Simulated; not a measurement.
A set of 12 reactions (substitution), with CCSD(T)/CBS values in kJ/mol:

```csv
reaction,ΔE
`C=CCC(F)S` + HBr → `C=CCBr` + `FCS`,24.3
`C[Se][Hf]([Cl])([Cl])[Cl]` + `CC(O)(O)F` → `COC(C)(O)F` + `[Cl][Hf]([Cl])([Cl])[SeH]`,47.8
`C[SiH]1[O][AlH]1` + `NCN` → `CNCN` + `[O]1[AlH][SiH2]1`,76.2
`[CH3][In]([OH])[Br]` + `[OH][Y]([OH])[OH]` → `C[O][Y]([OH])[OH]` + `[OH][InH][Br]`,98.6
`[TeH]C1O[SiH2]1` + H₂S → `SC1O[SiH2]1` + H₂Te,11.6
`[CH3][AlH][C](=N)O` + HCl → `N=C(O)Cl` + `[CH3][AlH2]`,58.4
`C=CNCC` + `[SH][GaH][Cl]` → `C[S][GaH][Cl]` + `C=CNC`,20.5
`CCCCCCCO` + HI → `CCCI` + `CCCCO`,-9.3
`[CH3][GeH2][CH]=O` + `O=C(S)[SeH]` → `O=C[Se]C(=O)S` + `[CH3][GeH3]`,-11.5
`F/C=C(\F)CF` + H–F → `FCF` + `F/C=C/F`,34.7
`CCCCCCCCC` + `O=C1CCCN1` → `CN1CCCC1=O` + `CCCCCCCC`,0.2
`[SiH3]C#CC=S` + `CC#CO` → `CC#COC=S` + `C#C[SiH3]`,29.2
```

Computed with an electronic-structure code on PBE0-D4/def2-TZVP structures; ΔE is electronic, products minus reactants. CCSD(T)/CBS adds triple-zeta CCSD(T) − MP2 to the extrapolated MP2 energy (def2 sets, frozen cores). This one scheme is used for every species. Double bonds are as drawn, so ΔE can hold a change between cis and trans. DFT in def2-TZVPP. B3LYP here is the variant with VWN-RPA as its local correlation; programs differ in this. Elements past krypton have def2 core potentials. For Br, Ga, Ge, Hf, I, In, Se, Te, Y outer-core shells are correlated without core-valence functions, which leaves a few kJ/mol of doubt a bond. Scalar relativity is left out up to krypton. Each species was taken in one conformer, which may not be the lowest.

Give the mean, mean absolute and largest difference (level minus CCSD(T)/CBS, kJ/mol) for: PBE-D4, r2SCAN-D4, ωB97M-V, B2PLYP, PBE, r2SCAN, B3LYP, HF/def2-TZVPP, SCS-MP2/def2-TZVPP, HF/def2-QZVPP, MP2/def2-QZVPP, HF/CBS(def2), MP2/CBS(def2), CCSD/CBS(def2). (Estimate.)

Computed: 
```json
{"level": "PBE-D4", "mean": "-5.8", "mean absolute": "6.3", "largest": "-15.5"}
{"level": "r2SCAN-D4", "mean": "-5.0", "mean absolute": "5.7", "largest": "-14.0"}
{"level": "ωB97M-V", "mean": "-2.8", "mean absolute": "4.8", "largest": "-9.9"}
{"level": "B2PLYP", "mean": "-5.0", "mean absolute": "5.0", "largest": "-12.7"}
{"level": "PBE", "mean": "-7.3", "mean absolute": "7.8", "largest": "-15.3"}
{"level": "r2SCAN", "mean": "-5.6", "mean absolute": "6.0", "largest": "-14.8"}
{"level": "B3LYP", "mean": "-7.7", "mean absolute": "7.9", "largest": "-19.0"}
{"level": "HF/def2-TZVPP", "mean": "-8.4", "mean absolute": "12.6", "largest": "-25.2"}
{"level": "SCS-MP2/def2-TZVPP", "mean": "-2.0", "mean absolute": "2.6", "largest": "-6.5"}
{"level": "HF/def2-QZVPP", "mean": "-8.4", "mean absolute": "12.4", "largest": "-24.9"}
{"level": "MP2/def2-QZVPP", "mean": "1.4", "mean absolute": "3.6", "largest": "8.6"}
{"level": "HF/CBS(def2)", "mean": "-8.4", "mean absolute": "12.4", "largest": "-25.1"}
{"level": "MP2/CBS(def2)", "mean": "1.8", "mean absolute": "4.6", "largest": "11.4"}
{"level": "CCSD/CBS(def2)", "mean": "0.0", "mean absolute": "1.6", "largest": "6.0"}
```

The largest T1 diagnostic in the set is 0.017, for `O=C[Se]C(=O)S` (customary mark 0.02).

CCSD(T)/CBS is a level of theory with its own doubt, and the functionals carry their triple-zeta basis error, so these figures describe this set and don't rank the functionals.

Wall times of runs on species here (2 to 29 atoms): PBE-D4/def2-TZVPP single point (48 runs), 0.2 to 33 s each on 2 to 6 threads, plus one NVIDIA H100 GPU for 7 of the runs; r2SCAN-D4/def2-TZVPP single point (48 runs), 0.45 to 60 s each on 2 to 6 threads, plus one NVIDIA H100 GPU for 7 of the runs; B97M-V/def2-TZVPP single point (38 runs), 0.45 s to 3.9 min each on 2 to 6 threads, plus one NVIDIA H100 GPU for 3 of the runs; wB97M-V/def2-TZVPP single point (48 runs), 0.55 s to 2.6 min each on 2 to 6 threads, plus one NVIDIA H100 GPU for 7 of the runs; PBE0-D4/def2-TZVP relaxation (48 runs), 0.6 s to 4.8 min each on 2 to 6 threads, plus one NVIDIA H100 GPU for 9 of the runs; PBE0-D4/def2-TZVP vibrational analysis (35 runs), 1.2 s to 3.7 min each on 2 to 4 threads, plus one NVIDIA H100 GPU for 2 of the runs. They ran on various AMD EPYC, Arm Neoverse and Intel Xeon processors (where recorded). Some hosts and some GPUs were shared, and the program was a development build.
